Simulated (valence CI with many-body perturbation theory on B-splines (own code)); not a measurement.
E1 line list for Es XCV

Level of theory: relativistic CI+MBPT: three valence electrons over a frozen Dirac-Fock core [He], radial functions for each j: 11 s, 11 p, 10 d, 8 f, 5 g, 2 h, with the one-electron correlation potential Σ1, the two-electron term Σ2, the three-electron term Σ3, Breit, model QED; selected CI, second order for the rest, scaled by the run's own slope (own B-spline code, finite nucleus).

The last digits are not significant, and no measured levels were compared; by estimate large intervals hold to a few tenths of a per cent, small ones and those within an open d or f shell to about a per cent.

Lines 1 to 50 of 571 in falling wavelength, among levels below 34275 eV, chosen from the strongest by gf and those to the six lowest levels. Wavelengths and rates use the calculated energies. Electric multipoles are in the length gauge, E1 and E2 with the static RPA response of the core. Weak lines are less certain than strong ones. Lines between different terms over intervals too small for the method are left out, as are lines whose strength nearly cancels. The highest levels of a list are the least certain.

Levels are named by their leading jj configuration (3d3/2^4 stands for four electrons in 3d with j = 3/2), which in mixed levels can hold well under half, so a name can repeat and another be missing. Letters in brackets count levels of one name in rising energy.

| λ vac (nm) | Upper | Lower | A (s⁻¹) | S (a.u.) |
| --- | --- | --- | --- | --- |
| 48.90 | (2s 2p1/2 5g9/2) J=11/2 | (2s 2p1/2 5f7/2) J=9/2 | 4.26e+08 | 2.95e-01 |
| 29.67 | (2s 2p1/2 5g7/2) J=7/2 [b] | (2s 2p1/2 5f5/2) J=5/2 [b] | 1.68e+09 | 1.74e-01 |
| 29.58 | (2p1/2^2 5g7/2) J=7/2 | (2p1/2^2 5f5/2) J=5/2 | 1.85e+09 | 1.89e-01 |
| 29.51 | (2s 2p1/2 5g7/2) J=7/2 [a] | (2s 2p1/2 5f5/2) J=5/2 [a] | 1.86e+09 | 1.89e-01 |
| 29.42 | (2s^2 5g7/2) J=7/2 | (2s^2 5f5/2) J=5/2 | 1.88e+09 | 1.89e-01 |
| 29.06 | (2s 2p1/2 5g7/2) J=9/2 | (2s 2p1/2 5f5/2) J=7/2 | 1.73e+09 | 2.10e-01 |
| 27.25 | (2p1/2^2 5f7/2) J=7/2 | (2p1/2^2 5d5/2) J=5/2 | 4.19e+09 | 3.35e-01 |
| 26.51 | (2s 2p1/2 5f7/2) J=5/2 | (2s 2p1/2 5d5/2) J=3/2 | 4.05e+09 | 2.23e-01 |
| 26.45 | (2s 2p1/2 5f7/2) J=7/2 [b] | (2s 2p1/2 5d5/2) J=5/2 [b] | 4.21e+09 | 3.07e-01 |
| 26.20 | (2s 2p1/2 5f7/2) J=7/2 [a] | (2s 2p1/2 5d5/2) J=5/2 [a] | 4.25e+09 | 3.01e-01 |
| 26.12 | (2s 2p1/2 5f7/2) J=9/2 | (2s 2p1/2 5d5/2) J=7/2 | 4.76e+09 | 4.18e-01 |
| 25.32 | (2s^2 5f7/2) J=7/2 | (2s^2 5d5/2) J=5/2 | 5.22e+09 | 3.35e-01 |
| 14.19 | (2p1/2^2 4f7/2) J=7/2 | (2p1/2^2 4d5/2) J=5/2 | 8.29e+09 | 9.34e-02 |
| 13.75 | (2s 2p1/2 4f7/2) J=7/2 [a] | (2s 2p1/2 4d5/2) J=5/2 [a] | 8.96e+09 | 9.19e-02 |
| 13.73 | (2s 2p1/2 4f7/2) J=9/2 | (2s 2p1/2 4d5/2) J=7/2 | 8.31e+09 | 1.06e-01 |
| 13.44 | (2s^2 4f7/2) J=7/2 | (2s^2 4d5/2) J=5/2 | 9.58e+09 | 9.19e-02 |
| 13.03 | (2s 2p1/2 5f5/2) J=3/2 | (2s 2p1/2 5d3/2) J=1/2 | 2.65e+10 | 1.16e-01 |
| 13.00 | (2s 2p1/2 5f5/2) J=5/2 [b] | (2s 2p1/2 5d3/2) J=3/2 [b] | 2.97e+10 | 1.93e-01 |
| 12.92 | (2p1/2^2 5f5/2) J=5/2 | (2p1/2^2 5d3/2) J=3/2 | 3.65e+10 | 2.33e-01 |
| 12.81 | (2s^2 5f5/2) J=5/2 | (2s^2 5d3/2) J=3/2 | 3.71e+10 | 2.31e-01 |
| 12.80 | (2s 2p1/2 5f5/2) J=5/2 [a] | (2s 2p1/2 5d3/2) J=3/2 [a] | 3.72e+10 | 2.31e-01 |
| 12.73 | (2s 2p1/2 5f5/2) J=7/2 | (2s 2p1/2 5d3/2) J=5/2 | 3.44e+10 | 2.80e-01 |
| 12.08 | (2p1/2^2 5d5/2) J=5/2 | (2p1/2^2 5p3/2) J=3/2 | 5.78e+10 | 3.02e-01 |
| 12.05 | (2s 2p1/2 5d5/2) J=7/2 | (2s 2p1/2 5p3/2) J=5/2 | 5.80e+10 | 4.01e-01 |
| 11.98 | (2s 2p1/2 5d5/2) J=5/2 [a] | (2s 2p1/2 5p3/2) J=3/2 [a] | 5.89e+10 | 3.00e-01 |
| 11.96 | (2s^2 5d5/2) J=5/2 | (2s^2 5p3/2) J=3/2 | 5.84e+10 | 2.96e-01 |
| 11.95 | (2s 2p1/2 5d5/2) J=5/2 [b] | (2s 2p1/2 5p3/2) J=3/2 [b] | 5.03e+10 | 2.54e-01 |
| 11.77 | (2s 2p1/2 5d5/2) J=3/2 | (2s 2p1/2 5p3/2) J=1/2 | 4.64e+10 | 1.50e-01 |
| 6.678 | (2p1/2^2 4f5/2) J=5/2 | (2p1/2^2 4d3/2) J=3/2 | 7.30e+10 | 6.43e-02 |
| 6.609 | (2s 2p1/2 4f5/2) J=5/2 [b] | (2s 2p1/2 4d3/2) J=3/2 [b] | 6.02e+10 | 5.15e-02 |
| 6.429 | (2s 2p1/2 4f5/2) J=5/2 [a] | (2s 2p1/2 4d3/2) J=3/2 [a] | 7.63e+10 | 6.00e-02 |
| 6.383 | (2s 2p1/2 4f5/2) J=7/2 | (2s 2p1/2 4d3/2) J=5/2 | 8.01e+10 | 8.22e-02 |
| 6.310 | (2s^2 4f5/2) J=5/2 | (2s^2 4d3/2) J=3/2 | 7.86e+10 | 5.85e-02 |
| 6.155 | (2p1/2^2 4d5/2) J=5/2 | (2p1/2^2 4p3/2) J=3/2 | 1.60e+11 | 1.10e-01 |
| 6.148 | (2s 2p1/2 4d5/2) J=7/2 | (2s 2p1/2 4p3/2) J=5/2 | 1.46e+11 | 1.34e-01 |
| 6.127 | (2s 2p1/2 4d5/2) J=5/2 [b] | (2s 2p1/2 4p3/2) J=3/2 [b] | 1.13e+11 | 7.69e-02 |
| 6.104 | (2s 2p1/2 4d5/2) J=5/2 [a] | (2s 2p1/2 4p3/2) J=3/2 [a] | 1.60e+11 | 1.08e-01 |
| 6.058 | (2s^2 4d5/2) J=5/2 | (2s^2 4p3/2) J=3/2 | 1.62e+11 | 1.07e-01 |
| 6.047 | (2s 2p1/2 4d5/2) J=3/2 | (2s 2p1/2 4p3/2) J=1/2 | 1.22e+11 | 5.33e-02 |
| 3.317 | (2s 2p1/2 5d3/2) J=3/2 [b] | (2s 2p1/2 5p1/2) J=1/2 [b] | 1.21e+12 | 8.70e-02 |
| 3.311 | (2s 2p1/2 5d3/2) J=1/2 | (2s 2p1/2 5p1/2) J=1/2 [b] | 1.88e+12 | 6.73e-02 |
| 3.281 | (2p1/2^2 5d3/2) J=3/2 | (2p1/2^2 5p1/2) J=1/2 | 2.26e+12 | 1.58e-01 |
| 3.272 | (2s 2p1/2 5d3/2) J=3/2 [a] | (2s 2p1/2 5p1/2) J=1/2 [a] | 2.25e+12 | 1.55e-01 |
| 3.270 | (2s^2 5d3/2) J=3/2 | (2s^2 5p1/2) J=1/2 | 2.28e+12 | 1.57e-01 |
| 3.263 | (2s 2p1/2 5d3/2) J=5/2 | (2s 2p1/2 5p1/2) J=3/2 | 2.23e+12 | 2.30e-01 |
| 3.238 | (2s 2p1/2 5d3/2) J=3/2 [b] | (2s 2p1/2 5p1/2) J=3/2 | 1.05e+12 | 7.05e-02 |
| 3.214 | (2s 2p1/2 5p3/2) J=1/2 | (2s 2p1/2 5s) J=1/2 [b] | 2.17e+12 | 7.12e-02 |
| 3.207 | (2s 2p1/2 5p3/2) J=3/2 [b] | (2s 2p1/2 5s) J=1/2 [b] | 1.43e+12 | 9.31e-02 |
| 3.190 | (2p1/2^2 5p3/2) J=3/2 | (2p1/2^2 5s) J=1/2 | 2.63e+12 | 1.69e-01 |
| 3.173 | (2s 2p1/2 5p3/2) J=3/2 [a] | (2s 2p1/2 5s) J=1/2 [a] | 2.63e+12 | 1.66e-01 |

Timing: a run of the calculation behind this took 1.7 min of wall time on one thread of Arm Neoverse V2. The host was shared, so the time is rough.
